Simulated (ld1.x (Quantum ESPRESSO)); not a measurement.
Building the TM potential for chromium (LDA (PZ), scalar-relativistic).

The input file (ld1.x (Quantum ESPRESSO) 7.5):

```
&input
   title='Cr', zed=24., rel=1, dft='PZ', iswitch=3,
   config='[Ar] 3d5 4s0 4p0',
   nld=3, rlderiv=1.55, eminld=-8.0, emaxld=5.0, deld=0.04
 /
 &inputp
   pseudotype=2, tm=.true., lloc=0,
   nlcc=.true., new_core_ps=.true.,
   file_pseudopw='Cr.UPF', file_wfcaegen='ae.wfc', file_wfcncgen='nc.wfc', file_beta='beta', file_chi='chi'
 /
3
3P  2  1   6.00   0.00  1.25  1.25  0.0
3D  3  2   5.00   0.00  1.25  1.25  0.0
3S  1  0   2.00   0.00  1.40  1.40  0.0
 &test
   configts(1)='3s2 3p6 3d5 4s0 4p0'
 /
```

Command:

```bash
ld1.x < Cr.in > Cr.out
```

The program printed (shortened: banner, matrices, multipoles, cross overlaps and the repeated all-electron block are left out):

```
Program LD1 v.7.5
     --------------------------- All-electron run ----------------------------

     Cr
     scalar relativistic calculation

     atomic number is 24.00
     dft =PZ   lsd =0 sic =0 latt =0  beta=0.20 tr2=1.0E-14
     Exchange-correlation= PZ
                           (   1   1   0   0   0   0   0)
     mesh =1183 r(mesh) =  99.18097 a.u. xmin = -7.00 dx = 0.01250
     1 Ry =  13.60569312 eV, c = 137.03599908

     n l     nl                  e(Ry)          e(Ha)          e(eV)
     1 0     1S 1( 2.00)      -431.7200      -215.8600     -5873.8504
     2 0     2S 1( 2.00)       -49.4155       -24.7078      -672.3327
     2 1     2P 1( 6.00)       -41.6876       -20.8438      -567.1885
     3 0     3S 1( 2.00)        -5.9265        -2.9633       -80.6348
     3 1     3P 1( 6.00)        -3.8556        -1.9278       -52.4585
     3 2     3D 1( 5.00)        -0.7469        -0.3735       -10.1625
     4 0     4S 1( 0.00)        -0.7488        -0.3744       -10.1879
     4 1     4P 1( 0.00)        -0.4485        -0.2243        -6.1023

     final scf error:  8.2E-15 reached in  32 iterations

     Etot =   -2096.430209 Ry,   -1048.215105 Ha,  -28523.386080 eV

     Ekin =    2116.600553 Ry,    1058.300276 Ha,   28797.817584 eV
     Encl =   -4995.587898 Ry,   -2497.793949 Ha,  -67968.435913 eV
     Eh   =     875.328263 Ry,     437.664132 Ha,   11909.447732 eV
     Exc  =     -92.771127 Ry,     -46.385563 Ha,   -1262.215483 eV

     normalization and overlap integrals

     s(1S/1S) =  1.000000  <r> =   0.0637  <r2> =    0.0055  r(max) =   0.0417
     s(2S/2S) =  1.000000  <r> =   0.2939  <r2> =    0.1020  r(max) =   0.2428
     s(2P/2P) =  1.000000  <r> =   0.2602  <r2> =    0.0834  r(max) =   0.1988
     s(3S/3S) =  1.000000  <r> =   0.9050  <r2> =    0.9475  r(max) =   0.7764
     s(3P/3P) =  1.000000  <r> =   0.9691  <r2> =    1.1119  r(max) =   0.7961
     s(3D/3D) =  1.000000  <r> =   1.4127  <r2> =    2.7125  r(max) =   0.8369
     s(4S/4S) =  1.000000  <r> =   3.0226  <r2> =   10.4443  r(max) =   2.5458
     s(4P/4P) =  1.000000  <r> =   3.8322  <r2> =   16.9118  r(max) =   3.1882

     ------------------------ End of All-electron run ------------------------

     --------------------- Generating NC pseudopotential ---------------------

      Generating local pot.: lloc=0, matching radius rcloc =   1.4000

      Computing core charge for nlcc:

       r > 0.45 : true rho core
      Core charge pseudized with two Bessel functions
      Integrated core pseudo-charge :   6.72

      Wfc   3P  rcut= 1.249  Using Troullier-Martins method

      Wfc   3D  rcut= 1.249  Using Troullier-Martins method

     ------------------- End of pseudopotential generation -------------------

     Computing logarithmic derivative in   1.55382
     Computing logarithmic derivative in   1.55382
     Computing the partial wave expansion
       no projector for channel:   0
     R is outside the sphere for l=    1 j= 0.00
     R is outside the sphere for l=    2 j= 0.00

     ---------------------- Testing the pseudopotential ----------------------

     Cr
     scalar relativistic calculation

     atomic number is 24.00   valence charge is 14.00
     dft =PZ   lsd =0 sic =0 latt =0  beta=0.20 tr2=1.0E-14
     mesh =1183 r(mesh) =  99.18097 xmin = -7.00 dx = 0.01250

     n l     nl             e AE (Ry)        e PS (Ry)    De AE-PS (Ry)
     1 0     3S   1( 2.00)       -5.92655       -5.92655       -0.00000
     2 1     3P   1( 6.00)       -3.85563       -3.85565        0.00002
     3 2     3D   1( 5.00)       -0.74693       -0.74692       -0.00001
     2 0     4S   1( 0.00)       -0.74880       -0.79961        0.05082  !
     3 1     4P   1( 0.00)       -0.44851       -0.45769        0.00918  !

     eps = 8.8E-15  iter = 14

     Etot =   -2096.430209 Ry,   -1048.215105 Ha,  -28523.386080 eV
     Etotps =  -201.924234 Ry,    -100.962117 Ha,   -2747.319161 eV

     Ekin =      85.207054 Ry,      42.603527 Ha,    1159.301034 eV
     Encl =    -347.896089 Ry,    -173.948045 Ha,   -4733.367430 eV
     Ehrt =     139.865231 Ry,      69.932615 Ha,    1902.963409 eV
     Ecxc =     -50.297548 Ry,     -25.148774 Ha,    -684.333007 eV
     (Ecc =     -28.611296 Ry,     -14.305648 Ha,    -389.276513 eV)
     Epseu=     -28.802881 Ry,     -14.401441 Ha,    -391.883166 eV

     ---------------------- End of pseudopotential test ----------------------
```

Generation and configuration tests took about 1.4 s on one core of a shared server CPU.

Transferability test of the new file with ld1.x, input:

```
&input
   title='Cr', zed=24., rel=1, dft='PZ', iswitch=2,
   config='[Ar] 3d5 4s0 4p0'
 /
 &test
   file_pseudo='Cr.UPF', nconf=10,
   configts(1)='3s2 3p6 3d5 4s0 4p0',
   configts(2)='3s2 3p6 3d5 4s1 4p0',
   configts(3)='3s2 3p6 3d4 4s0 4p0',
   configts(4)='3s2 3p6 3d3 4s0 4p0',
   configts(5)='3s2 3p6 3d5 4s0 4p1',
   configts(6)='3s2 3p6 3d2 4s0 4p0',
   configts(7)='3s2 3p5 3d5 4s1 4p0',
   configts(8)='3s2 3p6 3d5.5 4s0.5 4p0',
   configts(9)='3s2 3p6 3d5 4s0 4p0', lsdts(9)=1,
   configts(10)='3s2 3p6 3d5 4s1 4p0', lsdts(10)=1
 /
```

```bash
ld1.x < Cr.test.in > Cr.test.out
```

Pseudopotential blocks of its output, shortened (energy terms left out):

```
     ---------------------- Testing the pseudopotential ----------------------

     n l     nl             e AE (Ry)        e PS (Ry)    De AE-PS (Ry)
     1 0     3S   1( 2.00)       -5.92655       -5.92655       -0.00000
     2 1     3P   1( 6.00)       -3.85563       -3.85565        0.00002
     3 2     3D   1( 5.00)       -0.74693       -0.74692       -0.00001
     2 0     4S   1( 0.00)       -0.74880       -0.79961        0.05082  !
     3 1     4P   1( 0.00)       -0.44851       -0.45769        0.00918  !

     eps = 9.0E-15  iter = 14

     Etot =   -2096.430209 Ry,   -1048.215105 Ha,  -28523.386080 eV
     Etotps =  -201.924234 Ry,    -100.962117 Ha,   -2747.319160 eV

     ---------------------- End of pseudopotential test ----------------------

          ---------------------- Testing the pseudopotential ----------------------

     n l     nl             e AE (Ry)        e PS (Ry)    De AE-PS (Ry)
     1 0     3S   1( 2.00)       -5.40654       -5.38419       -0.02236  !
     2 1     3P   1( 6.00)       -3.33304       -3.31189       -0.02115  !
     3 2     3D   1( 5.00)       -0.23010       -0.21130       -0.01881  !
     2 0     4S   1( 1.00)       -0.30859       -0.33562        0.02703  !
     3 1     4P   1( 0.00)       -0.07955       -0.07624       -0.00331

     eps = 8.9E-15  iter = 17

     Etot =   -2096.955018 Ry,   -1048.477509 Ha,  -28530.526465 eV
     Etotps =  -202.486952 Ry,    -101.243476 Ha,   -2754.975328 eV
     dEtot_ae =      -0.524809 Ry
     dEtot_ps =      -0.562718 Ry,   Delta E=       0.037909 Ry

     ---------------------- End of pseudopotential test ----------------------

          ---------------------- Testing the pseudopotential ----------------------

     n l     nl             e AE (Ry)        e PS (Ry)    De AE-PS (Ry)
     1 0     3S   1( 2.00)       -6.96656       -6.96376       -0.00280
     2 1     3P   1( 6.00)       -4.88315       -4.88042       -0.00273
     3 2     3D   1( 4.00)       -1.70088       -1.69796       -0.00293
     2 0     4S   1( 0.00)       -1.37919       -1.46306        0.08387  !
     3 1     4P   1( 0.00)       -0.98866       -1.00952        0.02086  !

     eps = 1.7E-15  iter = 13

     Etot =   -2095.229013 Ry,   -1047.614506 Ha,  -28507.042973 eV
     Etotps =  -200.724167 Ry,    -100.362083 Ha,   -2730.991417 eV
     dEtot_ae =       1.201196 Ry
     dEtot_ps =       1.200067 Ry,   Delta E=       0.001129 Ry

     ---------------------- End of pseudopotential test ----------------------

          ---------------------- Testing the pseudopotential ----------------------

     n l     nl             e AE (Ry)        e PS (Ry)    De AE-PS (Ry)
     1 0     3S   1( 2.00)       -8.25534       -8.24752       -0.00782  !
     2 1     3P   1( 6.00)       -6.15181       -6.14243       -0.00938  !
     3 2     3D   1( 3.00)       -2.89523       -2.88398       -0.01125  !
     2 0     4S   1( 0.00)       -2.12846       -2.26226        0.13381  !
     3 1     4P   1( 0.00)       -1.65555       -1.69530        0.03974  !

     eps = 3.2E-15  iter = 10

     Etot =   -2092.948657 Ry,   -1046.474329 Ha,  -28476.017156 eV
     Etotps =  -198.450351 Ry,     -99.225175 Ha,   -2700.054570 eV
     dEtot_ae =       3.481552 Ry
     dEtot_ps =       3.473883 Ry,   Delta E=       0.007668 Ry

     ---------------------- End of pseudopotential test ----------------------

          ---------------------- Testing the pseudopotential ----------------------

     n l     nl             e AE (Ry)        e PS (Ry)    De AE-PS (Ry)
     1 0     3S   1( 2.00)       -5.50935       -5.50287       -0.00648  !
     2 1     3P   1( 6.00)       -3.43681       -3.43037       -0.00644  !
     3 2     3D   1( 5.00)       -0.32981       -0.32352       -0.00629  !
     2 0     4S   1( 0.00)       -0.37890       -0.41636        0.03746  !
     3 1     4P   1( 1.00)       -0.13573       -0.13767        0.00194

     eps = 5.9E-16  iter = 16

     Etot =   -2096.719564 Ry,   -1048.359782 Ha,  -28527.322957 eV
     Etotps =  -202.218655 Ry,    -101.109327 Ha,   -2751.324959 eV
     dEtot_ae =      -0.289355 Ry
     dEtot_ps =      -0.294421 Ry,   Delta E=       0.005066 Ry

     ---------------------- End of pseudopotential test ----------------------

          ---------------------- Testing the pseudopotential ----------------------

     n l     nl             e AE (Ry)        e PS (Ry)    De AE-PS (Ry)
     1 0     3S   1( 2.00)       -9.72870       -9.71384       -0.01485  !
     2 1     3P   1( 6.00)       -7.60076       -7.57994       -0.02082  !
     3 2     3D   1( 2.00)       -4.28266       -4.25551       -0.02715  !
     2 0     4S   1( 0.00)       -2.97744       -3.18199        0.20455  !
     3 1     4P   1( 0.00)       -2.43099       -2.49834        0.06735  !

     eps = 5.9E-15  iter = 25

     Etot =   -2089.374513 Ry,   -1044.687256 Ha,  -28427.388441 eV
     Etotps =  -194.894609 Ry,     -97.447304 Ha,   -2651.676238 eV
     dEtot_ae =       7.055696 Ry
     dEtot_ps =       7.029625 Ry,   Delta E=       0.026071 Ry

     ---------------------- End of pseudopotential test ----------------------

          ---------------------- Testing the pseudopotential ----------------------

     n l     nl             e AE (Ry)        e PS (Ry)    De AE-PS (Ry)
     1 0     3S   1( 2.00)       -6.37931       -6.33575       -0.04356  !
     2 1     3P   1( 5.00)       -4.29264       -4.24836       -0.04427  !
     3 2     3D   1( 5.00)       -1.10394       -1.06831       -0.03562  !
     2 0     4S   1( 1.00)       -0.87030       -0.91994        0.04964  !
     3 1     4P   1( 0.00)       -0.53671       -0.53579       -0.00093

     eps = 8.1E-15  iter = 17

     Etot =   -2093.172110 Ry,   -1046.586055 Ha,  -28479.057385 eV
     Etotps =  -198.735654 Ry,     -99.367827 Ha,   -2703.936325 eV
     dEtot_ae =       3.258099 Ry
     dEtot_ps =       3.188580 Ry,   Delta E=       0.069519 Ry

     ---------------------- End of pseudopotential test ----------------------

          ---------------------- Testing the pseudopotential ----------------------

     n l     nl             e AE (Ry)        e PS (Ry)    De AE-PS (Ry)
     1 0     3S   1( 2.00)       -5.30836       -5.30009       -0.00827  !
     2 1     3P   1( 6.00)       -3.23824       -3.23020       -0.00803  !
     3 2     3D   1( 5.50)       -0.15752       -0.15025       -0.00727  !
     2 0     4S   1( 0.50)       -0.28707       -0.31686        0.02979  !
     3 1     4P   1( 0.00)       -0.07073       -0.07095        0.00023

     eps = 6.0E-15  iter = 16

     Etot =   -2096.902287 Ry,   -1048.451143 Ha,  -28529.809022 eV
     Etotps =  -202.413629 Ry,    -101.206815 Ha,   -2753.977724 eV
     dEtot_ae =      -0.472078 Ry
     dEtot_ps =      -0.489395 Ry,   Delta E=       0.017318 Ry

     ---------------------- End of pseudopotential test ----------------------

          ---------------------- Testing the pseudopotential ----------------------

     n l     nl             e AE (Ry)        e PS (Ry)    De AE-PS (Ry)
     1 0     3S   1( 1.00)       -6.00051       -5.99784       -0.00267
     2 1     3P   1( 3.00)       -3.92903       -3.93266        0.00364
     3 2     3D   1( 5.00)       -0.81508       -0.81586        0.00078
     2 0     4S   1( 0.00)       -0.78081       -0.83297        0.05217  !
     3 1     4P   1( 0.00)       -0.46685       -0.47665        0.00979  !
     1 0     3S   2( 1.00)       -5.69465       -5.68424       -0.01041  !
     2 1     3P   2( 3.00)       -3.62875       -3.61284       -0.01591  !
     3 2     3D   2( 0.00)       -0.54911       -0.54058       -0.00853  !
     2 0     4S   2( 0.00)       -0.64422       -0.68627        0.04205  !
     3 1     4P   2( 0.00)       -0.37645       -0.38218        0.00573  !

     eps = 3.7E-16  iter = 17

     Etot =   -2096.757680 Ry,   -1048.378840 Ha,  -28527.841550 eV
     Etotps =  -202.264145 Ry,    -101.132072 Ha,   -2751.943882 eV
     dEtot_ae =      -0.327471 Ry
     dEtot_ps =      -0.339911 Ry,   Delta E=       0.012440 Ry

     ---------------------- End of pseudopotential test ----------------------

          ---------------------- Testing the pseudopotential ----------------------

     n l     nl             e AE (Ry)        e PS (Ry)    De AE-PS (Ry)
     1 0     3S   1( 1.00)       -5.46263       -5.43585       -0.02678  !
     2 1     3P   1( 3.00)       -3.38889       -3.36948       -0.01941  !
     3 2     3D   1( 5.00)       -0.28428       -0.26500       -0.01928  !
     2 0     4S   1( 1.00)       -0.34128       -0.36902        0.02774  !
     3 1     4P   1( 0.00)       -0.09581       -0.09217       -0.00364
     1 0     3S   2( 1.00)       -5.16336       -5.12974       -0.03362  !
     2 1     3P   2( 3.00)       -3.09374       -3.05600       -0.03774  !
     3 2     3D   2( 0.00)       -0.01737       -0.00521       -0.01216  !
     2 0     4S   2( 0.00)       -0.17615       -0.19400        0.01786  !
     3 1     4P   2( 0.00)       -0.01194       -0.00907       -0.00287

     eps = 7.8E-15  iter = 18

     Etot =   -2097.316373 Ry,   -1048.658186 Ha,  -28535.442951 eV
     Etotps =  -202.861720 Ry,    -101.430860 Ha,   -2760.074315 eV
     dEtot_ae =      -0.886164 Ry
     dEtot_ps =      -0.937487 Ry,   Delta E=       0.051323 Ry

     ---------------------- End of pseudopotential test ----------------------
```
